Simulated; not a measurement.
Reactions of `F[Si](F)(Cl)[NH][GeH2][Cl]`.

Program: an electronic-structure code. Geometries: PBE0-D4/def2-TZVP. ΔE: electronic, gas phase. CCSD(T)/CBS is the MP2 limit (def2-TZVPP, def2-QZVPP) plus CCSD(T) − MP2 in def2-TZVPP, frozen cores. This one scheme is used for every species. DFT in def2-TZVPP. B3LYP here is the variant with VWN-RPA as its local correlation; programs differ in this. For Ge outer-core shells are correlated without core-valence functions, which leaves a few kJ/mol of doubt a bond. Scalar relativity is left out up to krypton. One conformer a species, not always the lowest.

```
                                                                                        reaction  CCSD(T)/CBS(def2) (kJ/mol)
                     `F[Si](F)(Cl)[NH][GeH2][Cl]` + `C=O` → `O=[CH][GeH2][Cl]` + `N[Si](F)(F)Cl`                          46
                        `F[Si](F)(Cl)[NH][GeH2][Cl]` + H₂S → `F[Si](F)(S)Cl` + `[NH2][GeH2][Cl]`                          25
`F[Si](F)(Cl)[NH][GeH2][Cl]` + `NC(=O)[SiH2]Cl` → `N[C](=O)[GeH2][Cl]` + `F[Si](F)(Cl)N[SiH2]Cl`                         -41
          `F[Si](F)(Cl)[NH][GeH2][Cl]` + `OC(F)(F)F` → `FC(F)(F)[O][GeH2][Cl]` + `N[Si](F)(F)Cl`                           ?
                         `F[Si](F)(Cl)[NH][GeH2][Cl]` + H₂S → `[SH][GeH2][Cl]` + `N[Si](F)(F)Cl`                           ?
     `F[Si](F)(Cl)[NH][GeH2][Cl]` + `CO[SiH](O)F` → `F[SiH](Cl)[NH][GeH2][Cl]` + `CO[Si](O)(F)F`                          -5
```

Q: Fill in the missing values. (Estimate.)

A: the program gave: `F[Si](F)(Cl)[NH][GeH2][Cl]` + `OC(F)(F)F` → `FC(F)(F)[O][GeH2][Cl]` + `N[Si](F)(F)Cl`: -10.5 kJ/mol; `F[Si](F)(Cl)[NH][GeH2][Cl]` + H₂S → `[SH][GeH2][Cl]` + `N[Si](F)(F)Cl`: -23.8 kJ/mol.

Largest T1 diagnostic: 0.015, for `C=O`.

Wall-clock times of runs on species here (3 to 10 atoms): PBE0-D4/def2-TZVPP single point (16 runs), 0.25 to 8.5 s each on 2 to 4 threads, plus one NVIDIA H100 GPU for 4 of the runs; PBE0-D4/def2-TZVP vibrational analysis (10 runs), 2.9 s to 3.3 min each on 2 to 4 threads, plus one NVIDIA H100 GPU for one of the runs. They ran on various AMD EPYC and Arm Neoverse processors (where recorded). Some hosts and some GPUs were shared, and the program was a development build.
